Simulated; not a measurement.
`O[CH2][GaH][Br]` + `C[SiH2]S[SiH3]` → `C[SiH2][GaH][Br]` + `OCS[SiH3]`  (redistribution)

Gas-phase electronic energies from the program, PBE0-D4/def2-TZVP geometries. CBS: MP2 limit from def2 TZ/QZ plus the TZ coupled-cluster correction, frozen cores. DFT in def2-TZVPP. For Br, Ga outer-core shells are correlated without core-valence functions, which leaves a few kJ/mol of doubt a bond. Scalar relativity is left out up to krypton. Each species was taken in one conformer, which may not be the lowest.

`O[CH2][GaH][Br]`:

Cartesian coordinates in Å:
```
O -1.174 1.191 0.257
C -0.232 0.416 -0.462
Ga 0.585 -0.904 0.754
Br 2.147 -2.242 -0.292
H -1.569 1.832 -0.339
H 0.576 1.026 -0.889
H -0.690 -0.133 -1.297
H 0.357 -1.187 2.267
```

`C[SiH2]S[SiH3]`:

Z-matrix (Å, degrees):
```
C
Si 1 1.862
H 1 1.092 2 110.7
H 1 1.092 2 110.7 3 -120.3
H 1 1.093 2 110.1 3 119.8
S 2 2.144 1 107.6 3 60.2
H 2 1.488 1 111.3 3 -59.7
H 2 1.488 1 111.3 3 180.0
Si 6 2.133 2 98.4 1 -179.8
H 9 1.486 6 111.0 2 60.5
H 9 1.486 6 111.0 2 -60.5
H 9 1.483 6 106.4 2 -180.0
```

`C[SiH2][GaH][Br]`:

Z-matrix (Å, degrees):
```
C
Si 1 1.872
H 1 1.092 2 110.6
H 1 1.092 2 110.8 3 120.4
H 1 1.092 2 110.6 3 -119.2
Ga 2 2.406 1 111.3 3 59.6
H 2 1.492 1 111.1 3 -179.8
H 2 1.492 1 111.1 3 -60.9
Br 6 2.318 2 113.6 1 -0.4
H 6 1.566 2 133.9 1 179.6
```

`OCS[SiH3]`:

```xyz
10

O    -1.997    0.552   -0.305
C    -0.744    1.139   -0.417
S     0.494    0.132   -1.328
Si    1.213   -1.040    0.293
H    -1.919   -0.263    0.199
H    -0.868    2.044   -1.011
H    -0.316    1.414    0.553
H     2.147   -2.043   -0.271
H     0.087   -1.738    0.978
H     1.902   -0.198    1.307
```

CCSD(T)/CBS gives +69.6 kJ/mol.

Problem. Another level gave +67.9 kJ/mol. Which?
A. r2SCANh/def2-TZVPP
B. BHLYP-D4/def2-TZVPP
C. BLYP/def2-TZVPP
D. LDA (SPW92)/def2-TZVPP

Solution. B. BHLYP-D4 67.9, BLYP 55.1, r2SCANh 63.2, LDA (SPW92) 49.7 kJ/mol.

Largest T1 diagnostic among the species: 0.012.

From PBE to PBE0 (25 % exact exchange), in def2-TZVPP and without D4, ΔE moves by +7.7 kJ/mol. Leaving LDA and LC-ωPBE aside and taking each functional with its dispersion term where it has one, the values, not all of them listed here, spread over 17.7 kJ/mol, from PBE-D4 to PBE-QIDH.

CCSD(T)/CBS has its own doubt, a few kJ/mol and more with outer-core shells, so smaller differences from it don't rank the levels.

Wall-clock times of runs on species here (8 to 12 atoms): PBE-D4/def2-TZVPP single point (4 runs), 1 to 3.7 s each; LC-wPBE/def2-TZVPP single point (3 runs), 2.5 to 3.7 s each; PBE0-D4/def2-TZVPP single point (4 runs), 1.2 to 4.3 s each; PBE0-D4/def2-TZVP relaxation (4 runs), 8.5 s to 1.7 min each; CCSD(T)/def2-TZVPP single point (4 runs), 31 s to 3.4 min each; PBE0-D4/def2-TZVP vibrational analysis (4 runs), 55 s to 3.1 min each. They ran on 2 to 4 threads of various AMD EPYC and Arm Neoverse processors. The hosts were shared, and the program was a development build.
